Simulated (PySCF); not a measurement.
Spinor energies of Am⁸⁶⁺ (americium, charge +86)

Start: [He] 2s2 2p5; 2p1/2 filled at m_j = -1/2, +1/2; 2p3/2 filled at m_j = -1/2, +1/2, +3/2. Calculated with PySCF 2.14 in an uncontracted even-tempered set (16 s from 86 bohr⁻², ratio 2.4; 14 p from 110 bohr⁻², ratio 2.4; 5 d from 370 bohr⁻², ratio 2.6; 4 f from 560 bohr⁻², ratio 2.6): generalised Hartree-Fock with the X2C-1e Hamiltonian and a Gaussian nucleus; one run each with spin-orbit coupling (SO) switched off, then screened by Boettger's factors.

| spinor shell | electrons | ε, spin-free (eV) | ε, screened SO (eV) | weight of nominal j (screened SO) | rms radius, screened SO (bohr) |
| --- | --- | --- | --- | --- | --- |
| 1s1/2 | 2 | -135553.1 | -135447.2 | 1.000 | 0.0145 |
| 2s1/2 | 2 | -32946.4 | -32916.6 | 1.000 | 0.0578 |
| 2p1/2 | 2 | -28804.1 | -32265.4 | 1.000 | 0.0481 |
| 2p3/2 | 3 | -28804.1 | -27600.1 | 1.000 | 0.0575 |

```tsv
quantity	spin-free	screened SO
E (hartree)	-18457.79658	-18583.49099
M_J	3/2	3/2
⟨J²⟩	3.750	3.750
⟨L²⟩	2.000	2.084
⟨S²⟩	0.750	0.834
```

Each row is a mean over spinors that exchange with the open shell spreads.

Breit and QED terms are absent; they matter most for the inner s and p1/2 levels.

Densities and radii are taken from the X2C orbitals without a picture-change correction, which distorts them close to the nucleus.

Without spin-orbit coupling the j labels of p, d and f shells carry no meaning; the spin-free column gives the mean over the occupied spinors of each nl shell.
